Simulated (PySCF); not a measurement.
Input of a response calculation (the driver script's job line, then coordinates in Å):

```
{"job": {"kind": "uv", "xc": "PBE0", "basis": "def2-SVPD", "ip": true}, "charge": 0, "multiplicity": 1}
C      2.143505    -0.431395    -0.189885
C      1.022380     0.048652    -0.143827
B     -0.371908     0.624585    -0.067001
P     -1.887534    -0.436493    -0.398584
H      3.134415    -0.847574    -0.231622
H     -0.536172     1.813522     0.067732
H     -1.574055    -1.663508     0.242982
H     -2.822865     0.089810     0.530703
```

Output:

```
coarse grid: 7368 points
cycle   1  E = -444.2223755235  dE =  2.123e-01  |g| = 2.837e-01  |ddm| = 6.831e+00
cycle   2  E = -444.2045993734  dE =  1.778e-02  |g| = 3.800e-01  |ddm| = 1.347e+00
cycle   3  E = -444.2425575351  dE = -3.796e-02  |g| = 1.357e-01  |ddm| = 5.309e-01
cycle   4  E = -444.2473406203  dE = -4.783e-03  |g| = 2.374e-02  |ddm| = 1.611e-01
cycle   5  E = -444.2475073017  dE = -1.667e-04  |g| = 6.605e-03  |ddm| = 4.902e-02
cycle   6  E = -444.2475234962  dE = -1.619e-05  |g| = 1.054e-03  |ddm| = 1.808e-02
cycle   7  E = -444.2475238804  dE = -3.842e-07  |g| = 3.497e-04  |ddm| = 3.499e-03
final grid: 67040 points
cycle   8  E = -444.3020981835  dE = -1.405e-05  |g| = 3.832e-03  |ddm| = 6.066e-02
cycle   9  E = -444.3020966067  dE =  1.577e-06  |g| = 4.328e-03  |ddm| = 1.444e-02
cycle  10  E = -444.3021033191  dE = -6.712e-06  |g| = 3.982e-04  |ddm| = 7.851e-03
cycle  11  E = -444.3021033474  dE = -2.827e-08  |g| = 2.941e-04  |ddm| = 8.009e-04
cycle  12  E = -444.3021033695  dE = -2.211e-08  |g| = 5.282e-05  |ddm| = 3.227e-04
cycle  13  E = -444.3021033704  dE = -8.711e-10  |g| = 1.606e-05  |ddm| = 1.149e-04
converged SCF energy = -444.3021033704

Static polarisability (au): isotropic 68.852, principal 47.761 58.754 100.042

Singlet excitations
state   eV       nm        f      main configurations
  1   3.7955    326.7   0.02495   H->L 0.67, H-1->L 0.31
  2   4.6734    265.3   0.14599   H-1->L 0.65, H->L 0.29
  3   5.5467    223.5   0.02315   H-2->L 0.80
  4   6.2524    198.3   0.00610   H-3->L 0.87
  5   6.3950    193.9   0.07225   H->L+1 0.80
  6   6.7371    184.0   0.01856   H->L+2 0.78, H->L+3 0.09
  7   6.8442    181.2   0.00985   H-4->L 0.72, H->L+3 0.18
  8   6.9417    178.6   0.02573   H->L+3 0.44, H-4->L 0.16, H-2->L+1 0.13
  9   7.3940    167.7   0.27995   H-2->L+1 0.37, H->L+3 0.21
 10   7.5130    165.0   0.11559   H-1->L+1 0.42, H-1->L+2 0.27, H->L+4 0.09

Triplet excitations (Tamm-Dancoff, eV): 3.0264 3.7833 4.1626 5.2744
Vertical ionisation energy (delta-SCF) = 9.3401 eV
Vertical electron affinity (delta-SCF) = 0.5439 eV
```

The calculation used PySCF 2.14.0, density-fitted response routines, TDDFT PBE0/def2-SVPD, vertical, gas phase, core orbitals frozen in the response. Geometry: PBE0-D3(BJ)/def2-SVP, one conformer, isolated molecule.

Q: What is the gap between the lowest singlet and the lowest triplet?

A: 3.7955 − 3.0264 = 0.7691 eV (full response against Tamm–Dancoff).

Q: How much of the mean polarisability do the listed states account for?

A: The sum over states Σ f/ΔE² (ΔE in hartree) gives 14.37 au, 21% of the total; the rest comes from higher roots of the same response equations.

Q: Which orbital energies lie behind H and L?

A: HOMO -7.35 eV and LUMO -2.30 eV, a gap of 5.05 eV; state 1 differs from that by -1.26 eV.

Q: What is the total energy of state 9 at this geometry?

A: -444.30210 + 0.27172 = -444.03038 hartree.

Q: Give the mean polarisability in Å³.

A: 68.85 au × 0.148185 = 10.20 Å³.

Q: Which species is it?

A: `C#CBP` (C2H4BP).

The SCF starts on a coarse grid; the energy jumps when the final grid takes over, and dE counts afresh there. H and L stand for HOMO and LUMO.

On one thread of an x86-64 server (shared host), this took 25 s.

Shape of the structure used: `[CH:1]#[C:2][BH:3][PH2:4]`: H–P4–B3–C2 41°, H–P4–B3–C2 144°.
